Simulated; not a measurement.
Reactions of C$_{2}$H$_{7}$ClGaNO, SMILES `C[N](C)[Ga]([OH])[Cl]`.

Isolated molecules relaxed with PBE0-D4/def2-TZVP; ΔE leaves out vibrations. CCSD(T)/CBS adds triple-zeta CCSD(T) − MP2 to the extrapolated MP2 energy (def2 sets, frozen cores). This one scheme is used for every species, atoms too. No spin–orbit coupling; open shells (•) take unrestricted orbitals. Spin–orbit coupling would lower the free atoms: a little for C, Cl, O; clearly for Ga. For Br, Ga outer-core shells are correlated without core-valence functions, so the limit isn't a true one: a few kJ/mol of doubt a bond, and 10 to 20 or more in all where bonds break to atoms. Scalar relativity is left out up to krypton. Each species was taken in one conformer, which may not be the lowest.

Order these by ΔE at CCSD(T)/CBS, lowest first. (An estimate is asked.)
A. `C[N](C)[Ga]([OH])[Cl]` + `COB(S)OC` → `C[N](C)[Ga]([OH])[SH]` + `COB(Cl)OC`
B. `C[N](C)[Ga]([OH])[Cl]` + CH₃OH → `C[O][Ga]([OH])[Cl]` + `CNC`
C. `C[N](C)[Ga]([OH])[Cl]` → 2 C• + Cl• + Ga• + 7 H• + N• + O•
D. `C[N](C)[Ga]([OH])[Cl]` + NH₃ → `C[N](C)[Ga]([NH2])[OH]` + HCl
E. `C[N](C)[Ga]([OH])[Cl]` + HBr → `[OH][Ga]([Cl])[Br]` + `CNC`
F. `C[N](C)[Ga]([OH])[Cl]` + H–F → `C[N](C)[Ga]([OH])[F]` + HCl

E (-73.3 kJ/mol), B (-3.6 kJ/mol), A (+10.6 kJ/mol), F (+40.4 kJ/mol), D (+92.9 kJ/mol), C (+4710.5 kJ/mol).

Largest T1 diagnostic: 0.013, for `C[O][Ga]([OH])[Cl]`.

Wall-clock times of runs on species here (2 to 15 atoms): PBE0-D4/def2-TZVP relaxation (14 runs), 0.65 s to 3.1 min each on 2 to 4 threads, plus one NVIDIA H100 GPU for 6 of the runs; PBE0-D4/def2-TZVP vibrational analysis (8 runs), 1.2 s to 3.7 min each on 2 to 4 threads. They ran on AMD EPYC 7R13 or Arm Neoverse V2 (where recorded). Some hosts and some GPUs were shared, so the times are rough. The program was a development build.
